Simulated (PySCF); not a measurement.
Orbital picture of GeAt

M06 at R = 2.640 Å; Ge cc-pVDZ-PP with ECP10, At cc-pVDZ-PP with ECP60; scalar-relativistic core potentials (PySCF 2.14). State: ²Π (doublet), unpaired electrons π ↑. Only the outer orbitals are listed, counted within each symmetry, core potentials removing the inner ones.

| spin | orbital | occ. | ε (eV) | on Ge (%) | main shells (%) |
| --- | --- | --- | --- | --- | --- |
| α | 7σ | 1 | -20.51 | 6 | 94 At s |
| α | 8σ | 1 | -13.72 | 86 | 86 Ge s, 10 At p |
| α | 9σ | 1 | -7.80 | 39 | 60 At p, 29 Ge p, 9 Ge s |
| α | 5π | 1 | -7.35 | 16 | 84 At p, 15 Ge p |
| α | 5π | 1 | -7.26 | 12 | 88 At p, 11 Ge p |
| α | 6π | 1 | -4.74 | 84 | 84 Ge p, 15 At p |
| α | 6π | 0 | -3.01 | 88 | 88 Ge p, 11 At p |
| α | 10σ | 0 | -0.88 | 72 | 72 Ge p, 28 At p |
| α | 11σ | 0 | 5.50 | 83 | 47 Ge p, 27 Ge s, 18 At d |
| β | 7σ | 1 | -20.45 | 5 | 95 At s |
| β | 8σ | 1 | -13.11 | 84 | 84 Ge s, 12 At p |
| β | 9σ | 1 | -7.59 | 39 | 61 At p, 26 Ge p, 12 Ge s |
| β | 5π | 1 | -7.23 | 10 | 90 At p, 10 Ge p |
| β | 5π | 1 | -7.00 | 8 | 92 At p |
| β | 6π | 0 | -2.81 | 89 | 90 Ge p, 10 At p |
| β | 6π | 0 | -2.26 | 92 | 92 Ge p |
| β | 10σ | 0 | -0.70 | 75 | 75 Ge p, 25 At p |

Task: Which are the highest filled and the lowest empty level, where do they sit, and how wide is the gap?

Result: Highest filled α 6π at -4.74 eV (in %: 84 Ge p, 15 At p); lowest empty α 6π at -3.01 eV (in %: 88 Ge p, 11 At p); the gap at M06 is 1.73 eV. Both belong to one degenerate shell, split only by its one-sided filling, so this is no excitation gap.

* bond order (Mayer): 1.37
* ⟨S²⟩: 0.753
* charge on Ge (Mulliken, basis-dependent): 0.11
* charge on Ge (Löwdin, basis-dependent): -0.01
* dipole moment (positive dipole means Ge(−)At(+)): -0.98 D

These are scalar-relativistic numbers at best; spin–orbit coupling would shift them, the dissociation energy most. The state was picked by a PBE0 search and need not be the measured ground state.
